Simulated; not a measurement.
`F[SiH](F)[SiH2]Cl` + H₂Se → `F[SiH](F)[SeH]` + `[SiH3]Cl` at 500 K and 1 bar (cleavage of the Si–Si bond).

Computed with an electronic-structure code on PBE0-D4/def2-TZVP structures; ΔE is electronic, products minus reactants. CCSD(T)/CBS is the MP2 limit (def2-TZVPP, def2-QZVPP) plus CCSD(T) − MP2 in def2-TZVPP, frozen cores. This one scheme is used for every species. For Se outer-core shells are correlated without core-valence functions, which leaves a few kJ/mol of doubt a bond. Scalar relativity is left out up to krypton. One conformer a species, not always the lowest.

```
            species  CCSD(T)/CBS energy (Eh)  H − E (kJ/mol)  S (J/(mol·K))
`F[SiH](F)[SiH2]Cl`              -1239.50061           134.9          429.1
               H₂Se              -2401.89790            53.1          237.8
   `F[SiH](F)[SeH]`              -2890.73294            96.8          375.8
         `[SiH3]Cl`               -750.69636            92.2          281.7
```

H − E and S are ideal-gas, rigid-rotor, harmonic terms from PBE0-D4/def2-TZVP, for one conformer and one mirror image of each species. 1 Eh = 2625.50 kJ/mol, R = 8.31446 J/(mol·K).

Question: By hand: ΔE, ΔH, ΔS and ΔG.

Answer: ΔE = (-2890.73294) + (-750.69636) − (-1239.50061) − (-2401.89790) = -0.03079 Eh = -80.8 kJ/mol. Δ(H − E) = 96.8 + 92.2 − 134.9 − 53.1 = 1.0, so ΔH = -79.8 kJ/mol. ΔS = 375.8 + 281.7 − 429.1 − 237.8 = -9.4 J/(mol·K). ΔG = -79.8 − 500 × (-9.4)/1000 = -75.1 kJ/mol.

Question: By hand: the equilibrium constant, and the temperature at which ΔG would vanish if ΔH and ΔS stayed fixed.

Answer: log₁₀ K = −ΔG/(RT ln 10) = 7.8. ΔG = 0 at ΔH/ΔS = 8489 K, far beyond where these terms or the molecules hold.

The number of gas molecules stays the same, so ΔS is small and ΔH decides. A doubt of 5 kJ/mol in ΔE shifts log₁₀ K by 0.5 here. Other conformers and mirror images would add mixing entropy, several J/(mol·K) or more a flexible species. Modes under 60 cm⁻¹, often nearly free rotors, make the harmonic entropy too high. These are equilibria of isolated gas molecules and say nothing of rates. Largest T1 diagnostic: 0.012 (customary marks: 0.02 for closed shells, 0.045 for open ones).

Wall times of runs on species here (3 to 8 atoms): PBE0-D4/def2-TZVPP single point (4 runs), 0.56 to 3.7 s each on 2 to 4 threads; PBE0-D4/def2-TZVP relaxation (4 runs), 3.7 to 32 s each on 2 to 4 threads; CCSD(T)/def2-QZVPP single point (2 runs), 7.5 to 24 s each on 2 threads; MP2/def2-QZVPP single point (2 runs), 14 to 19 s each on 2 to 4 threads; CCSD(T)/def2-TZVPP single point (4 runs), 1.4 s to 1.7 min each on 2 to 4 threads; PBE0-D4/def2-TZVP vibrational analysis (4 runs), 4.5 s to 1.8 min each on 2 to 4 threads. They ran on AMD EPYC 7R13 or Arm Neoverse V1 (where recorded). Some hosts were shared, and the program was a development build.
